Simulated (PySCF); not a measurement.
Structure problem from calculated spectra and properties.

Elements present: C, H and N. Monoisotopic mass: 155.0735 u.

- NMR, other nuclei: isotropic shieldings of nuclei other than C and H, by class: -88 (1 N) ppm [GIAO PBE0/pcSseg-1]
- Rotational structure: rotational constants A, B, C: 2.977, 0.552, 0.485 GHz [GFN2-xTB]
- 13C NMR: chemical shifts (computed TMS as zero) by class: 156.3 (2 C), 155.9 (1 C), 146.8 (1 C), 134.7 (2 C), 134.3 (1 C), 133.7 (2 C), 127.2 (2 C) ppm [GIAO PBE0/pcSseg-1]
- 1H NMR: chemical shifts (computed TMS as zero) by class: 9.06 (2 H), 7.84 (2 H), 7.82 (2 H), 7.76 (1 H), 7.51 (2 H) ppm [GIAO PBE0/pcSseg-1]
- Dipole: 2.72 D [PBE0/pcSseg-1]

Gas-phase values; electronic properties from PySCF, density fitting. Levels stand in brackets. The structure is a single GFN2-xTB conformer in the gas phase; no vibrational or solvent corrections. NMR classes are plain means over equivalent atoms (diastereotopic ones count apart unless rotation or inversion swaps them), as if these changed places fast.

Question: Which formula fits the mass and the elements?

Answer: C11H9N (calculated 155.0735). No other formula that holds each of these elements comes within 0.0003 u with a fitting electron parity and a possible valence count.

Question: Give a SMILES that accounts for the data.

Answer: Numbering: `[cH:1]1[cH:2][cH:3][c:4](-[c:5]2[cH:6][cH:7][n:8][cH:9][cH:10]2)[cH:11][cH:12]1`. Its formula, C11H9N, gives 8 degrees of unsaturation: 2 rings and 6 π bonds in the structure found (Kekulé form). 11 carbons fall into 7 classes; from least to most shielded: aromatic CH next to a ring nitrogen [C7/C9] (156.3 ppm, 2 C), substituted aromatic carbon [C5] (155.9 ppm), substituted aromatic carbon [C4] (146.8 ppm), aromatic CH carbon [C2/C12] (134.7 ppm, 2 C), aromatic CH carbon [C1] (134.3 ppm), aromatic CH carbon [C3/C11] (133.7 ppm, 2 C), aromatic CH carbon [C6/C10] (127.2 ppm, 2 C). Hydrogen classes from least to most shielded: 2 H on 2 like atoms (aromatic CH next to a ring nitrogen), C7/C9 (9.06 ppm), 2 H on the ortho carbons, C3/C11 (7.84 ppm), 2 H on the meta carbons, C2/C12 (7.82 ppm), 1 H on the para carbon, C1 (7.76 ppm), 2 H on 2 aromatic CH carbons, C6/C10 (7.51 ppm). The other shieldings belong to: -88 ppm, pyridine-type nitrogen [N8]. The optimised geometry has point group C2 and is an asymmetric top. Structure: `c1ccc(-c2ccncc2)cc1`. Computed isomers that give other values at the same levels: `c1ccc(-c2cccnc2)cc1` (13C chemical shifts (computed TMS as zero) by class: 154.8 (1 C), 154.5 (1 C), 145.3 (1 C), 143.0 (1 C), 140.6 (1 C), 134.7 (2 C), 133.6 (2 C), 133.4 (1 C), 128.3 (1 C) ppm); `c1ccc(-c2ccccn2)cc1` (13C chemical shifts (computed TMS as zero) by class: 159.8 (1 C), 155.4 (1 C), 142.8 (1 C), 141.7 (1 C), 135.6 (1 C), 134.1 (2 C), 131.7 (2 C), 126.9 (1 C), 122.1 (1 C) ppm); `CC#Cc1c(C)cccc1C#N` (13C chemical shifts (computed TMS as zero) by class: 148.0 (1 C), 137.4 (1 C), 137.1 (1 C), 133.8 (1 C), 132.3 (1 C), 123.8 (1 C), 121.3 (1 C), 112.8 (1 C), 82.6 (1 C), 24.6 (1 C), 6.1 (1 C) ppm). The assignments are read from this structure; whether some other isomer fits the data as well wasn't checked.

Conformer computed: `[cH:1]1[cH:2][cH:3][c:4](-[c:5]2[cH:6][cH:7][n:8][cH:9][cH:10]2)[cH:11][cH:12]1`: C3–C4–C5–C6 -139°.

Time and hardware: 4 timed runs behind this (PBE0/pcSseg-1 NMR shielding; inputs of 21 atoms) took 39 to 83 s of wall time each, on one thread of Arm Neoverse V1 (where recorded). Some hosts were shared with other jobs.
